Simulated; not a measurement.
Task: The americium ion Am2+, 93 electrons, occupied as [Rn] 5f7. Calculated with a radial shooting solver on a logarithmic mesh with Libxc functionals: non-relativistic Kohn-Sham, exchange-only r2SCAN, spin-polarised, spherical densities, point nucleus; open shells are filled with parallel spins first (spin-orbit coupling, left out, can overturn this in heavy ions); meta-GGA in the generalised Kohn-Sham scheme; relativity is left out, which matters for an element this heavy. Some entries of the table are withheld. Estimate them.

| orbital | occ. | eigenvalue (Ry) | <r> (bohr) | <r^2> (bohr^2) |
|---|---|---|---|---|
| 1s up | 1 | -7900.803 | 0.01592 | 0.0003384 |
| 1s down | 1 | -7900.803 | 0.01592 | 0.0003384 |
| 2s up | 1 | -1382.153 | 0.06652 | 0.005183 |
| 2s down | 1 | -1382.151 | 0.06652 | 0.005183 |
| 2p up | 3 | -1338.207 | 0.05609 | 0.003803 |
| 2p down | 3 | -1338.206 | 0.05609 | 0.003803 |
| 3s up | 1 | -353.1966 | 0.1651 | 0.03106 |
| 3s down | 1 | -353.0751 | 0.1651 | 0.03105 |
| 3p up | 3 | -331.6004 | 0.1565 | 0.02830 |
| 3p down | 3 | -331.4913 | 0.1565 | 0.02830 |
| 3d up | 5 | -291.2992 | 0.1355 | 0.02136 |
| 3d down | 5 | -291.2238 | 0.1355 | 0.02136 |
| 4s up | 1 | -91.48506 | 0.3498 | 0.1376 |
| 4s down | 1 | -91.46642 | 0.3498 | 0.1376 |
| 4p up | 3 | -81.34051 | 0.3488 | 0.1378 |
| 4p down | 3 | -81.31593 | 0.3488 | 0.1377 |
| 4d up | 5 | -62.43643 | 0.3441 | 0.1359 |
| 4d down | 5 | -62.39567 | 0.3441 | 0.1358 |
| 4f up | 7 | -36.26381 | 0.3288 | 0.1257 |
| 4f down | 7 | -36.18049 | 0.3287 | 0.1256 |
| 5s up | 1 | -20.74326 | 0.7208 | 0.5793 |
| 5s down | 1 | -20.33813 | 0.7171 | 0.5736 |
| 5p up | 3 | -16.73047 | 0.7496 | 0.6293 |
| 5p down | 3 | -16.29896 | 0.7454 | 0.6227 |
| 5d up | 5 | -9.67916 | 0.8278 | 0.7768 |
| 5d down | 5 | -9.19933 | 0.8234 | 0.7698 |
| 6s up | 1 | -3.65037 | 1.619 | 2.925 |
| 6s down | 1 | -3.35018 | 1.678 | 3.144 |
| 6p up | 3 | (1) | 1.810 | (2) |
| 6p down | 3 | (3) | 1.887 | (4) |
| 5f up | 7 | -1.64651 | 1.178 | (5) |
| 5f down | 0 | -1.17493 | 1.242 | (6) |

Result: 
(1) 6p up eigenvalue (Ry): -2.52681
(2) 6p up <r^2> (bohr^2): 3.676
(3) 6p down eigenvalue (Ry): -2.29759
(4) 6p down <r^2> (bohr^2): 4.000
(5) 5f up <r^2> (bohr^2): 1.675
(6) 5f down <r^2> (bohr^2): 1.916

Time and hardware: the run behind this took 0.29 s on one thread (processor not recorded).
